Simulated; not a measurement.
Results at the PBE0-D4/def2-TZVP geometry: HOMO energy (PBE0/def2-TZVPP) -8.71 eV; LUMO energy (B3LYP/def2-TZVPP) 0.32 eV; HOMO energy (ωB97M-V/def2-TZVPP) -11.00 eV.

Q: Which molecule gave them?
A. `COC(C)OC`
B. `[NH2][GaH][O][SiH2]O`
C. `CSC([SiH3])S`
D. `F[C@H]1O[C@@H]1Cl`

A: D. The others give `[NH2][GaH][O][SiH2]O`: -7.46, -0.65, -9.86; `COC(C)OC`: -7.50, 0.93, -9.93; `CSC([SiH3])S`: -6.47, -0.34, -8.66.

B3LYP here is the variant with VWN-RPA as its local correlation; programs differ in this.

Wall times of runs on species here: PBE0-D4/def2-TZVP vibrational analysis (2 runs), 95 s to 5.2 min each. They ran on 2 threads of AMD EPYC 7R13 or Intel Xeon Platinum 8375C, plus one NVIDIA H100 GPU for one of the runs. Shared hosts and GPUs; development build.
